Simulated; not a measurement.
Species: the fermium ion Fm3+. Configuration: [Rn] 5f11.

All-electron calculation, scalar-relativistic Kohn-Sham, Slater X-alpha with alpha = 0.674, spin-polarised, spherical densities, finite nucleus; open shells are filled with parallel spins first (spin-orbit coupling, left out, can overturn this in heavy ions); Fermi nuclear charge, rms radius 5.89 fm (estimated from 0.836 A^(1/3) + 0.57 fm). Program: a radial shooting solver on a logarithmic mesh with Libxc functionals.

Energy parts (hartree):
| part | energy |
|---|---|
| total | -34669.5573 |
| kinetic | 42353.4486 |
| electron-nucleus | -89146.5693 |
| Hartree | 12651.6452 |
| exchange | -528.0817 |

Orbitals (lengths in bohr, moments of r in powers of bohr; <r^-3> diverges for s and p1/2):
orbital  occ.  eigenvalue (hartree)  <r^-3>       <r^4>
1s up       1             -5236.699       -   1.242e-07
1s down     1             -5236.699       -   1.242e-07
2s up       1             -1012.903       -  0.00001626
2s down     1             -1012.902       -  0.00001626
2p up       3             -814.8810   68280  0.00001625
2p down     3             -814.8800   68290  0.00001625
3s up       1             -263.1673       -   0.0005720
3s down     1             -263.1508       -   0.0005720
3p up       3             -209.2294   17120   0.0007314
3p down     3             -209.2120   17120   0.0007313
3d up       5             -168.2223    1750   0.0005719
3d down     5             -168.2080    1750   0.0005719
4s up       1             -70.90953       -     0.01109
4s down     1             -70.89723       -     0.01109
4p up       3             -53.34667    4705     0.01614
4p down     3             -53.33514    4705     0.01614
4d up       5             -37.73666   445.5     0.01981
4d down     5             -37.72388   445.5     0.01979
4f up       7             -21.93933   102.8     0.02009
4f down     7             -21.92168   102.8     0.02006
5s up       1             -17.13925       -      0.1796
5s down     1             -17.08559       -      0.1789
5p up       3             -11.48662    1223      0.3058
5p down     3             -11.42059    1227      0.3047
5d up       5              -6.13349   97.25      0.5862
5d down     5              -6.05882   97.60      0.5855
5f up       7              -1.26726   12.11       3.675
5f down     4              -1.19553   11.97       3.977
6s up       1              -3.26842       -       4.169
6s down     1              -3.20349       -       4.257
6p up       3              -1.93110   193.5       10.68
6p down     3              -1.88438   188.4       11.10

The highest occupied level is 5f down at -32.532 eV. The density falls to 0.001 e/bohr^3 at r = 3.31 bohr. The electron density at the nucleus is 1.362e+07 e/bohr^3 (large components only). Summed over all electrons, <r^2> = 48.29 bohr^2, which gives a Langevin (diamagnetic) susceptibility term of -38.2 x 10^-6 cm^3/mol. The spin density at the nucleus is -14.04 e/bohr^3 (1s 0.01, 2s -3.19, 3s -13.67, 4s 9.36, 5s -49.95, 6s 43.41).

Cost: the calculation behind this took 0.48 s of wall time on one thread (processor not recorded).
